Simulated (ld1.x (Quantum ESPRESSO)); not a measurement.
**Reading a pseudo-wave (No)**

Columns: radius, all-electron u(r) and pseudo u(r) of the 5f shell (level -8.55 eV) of nobelium in the configuration [Xe] 4f14 5d10 5f13.5 6s2 6p6 6d0.5 7s2 7p0; PBE, scalar-relativistic, TM semilocal scheme, ld1.x (Quantum ESPRESSO) 7.5.

```tsv
r (bohr)	all-electron	pseudo
0.163	0.5347	-0.0298
0.325	0.1592	-0.2972
0.488	-0.6058	-0.7341
0.650	-0.9954	-1.0070
0.813	-1.0655	-1.0655
0.975	-0.9843	-0.9843
1.138	-0.8535	-0.8535
1.300	-0.7201	-0.7201
1.463	-0.5992	-0.5992
1.625	-0.4965	-0.4965
1.788	-0.4106	-0.4106
1.950	-0.3403	-0.3403
2.113	-0.2823	-0.2823
2.275	-0.2353	-0.2353
2.438	-0.1965	-0.1965
2.600	-0.1649	-0.1649
2.763	-0.1387	-0.1387
2.925	-0.1172	-0.1172
3.088	-0.0993	-0.0993
3.250	-0.0844	-0.0844
3.413	-0.0719	-0.0719
3.575	-0.0615	-0.0615
3.738	-0.0526	-0.0526
3.900	-0.0451	-0.0451
4.063	-0.0387	-0.0387
4.225	-0.0333	-0.0333
```

Problem. How many radial nodes do the two functions have?

Solution. The all-electron 5f function has n − l − 1 = 1; the pseudo-wave has 0, since the states of the same l below it are removed with the core.

Problem. At about which radius was the pseudo-wave matched?

Solution. 0.85 bohr, where the columns begin to agree (steps of 0.16 bohr).

Problem. Is the pseudo-wave norm-conserving?

Solution. Yes: the TM semilocal scheme keeps the norm inside the radius equal to the all-electron one, which fixes the energy derivative of the logarithmic derivative at the level.

The calculation behind this took 4.5 s (wall time) on one thread (processor not recorded).
